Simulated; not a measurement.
Valence configurations of Sg (all share [Rn]). Method: Dirac Kohn-Sham, PBE, spin-unpolarised, spherical densities, finite nucleus; open shells are shared between the two j in proportion to 2j + 1; Fermi nuclear charge, rms radius 5.97 fm (estimated from 0.836 A^(1/3) + 0.57 fm); computed with a radial shooting solver on a logarithmic mesh with Libxc functionals. Energies are relative to 5f14 6d4 7s2; eigenvalues in eV.

valence	E (eV)	e(5f5/2)	e(5f7/2)	e(6d3/2)	e(6d5/2)	e(7p1/2)
5f14 6d4 7s2	0.000	-31.289	-27.591	-4.581	-3.205	-
5f14 6d3.5 7s2 7p0.5	1.326	-32.873	-29.173	-5.762	-4.304	-2.916
5f14 6d6	6.648	-29.348	-25.654	-3.556	-2.328	-
5f14 6d3.5 7s1 7p1.5	7.356	-34.665	-30.964	-7.264	-5.730	-3.833
5f14 6d5 7p1	8.650	-31.946	-28.250	-5.503	-4.128	-3.097
5f13 6d5 7s2	27.676	-36.729	-32.904	-5.562	-3.964	-
5f13 6d4.5 7s2 7p0.5	29.453	-38.430	-34.604	-6.860	-5.181	-3.003
5f13 6d4 7s2 7p1	31.591	-40.132	-36.304	-8.122	-6.362	-3.635
5f13 6d7	33.271	-34.403	-30.583	-4.238	-2.803	-
5f13 6d3.5 7s2 7p1.5	34.096	-41.844	-38.013	-9.363	-7.523	-4.237

NIST lists [Rn] 5f14 6d4 7s2 as the ground configuration; this level of theory agrees among the configurations tried. The energies are those of spherical spin-averaged densities, not of single terms.

Time and hardware: 10 timed runs behind this needed 0.27 to 0.31 s of wall time each (median 0.3 s), on one thread (processor not recorded).
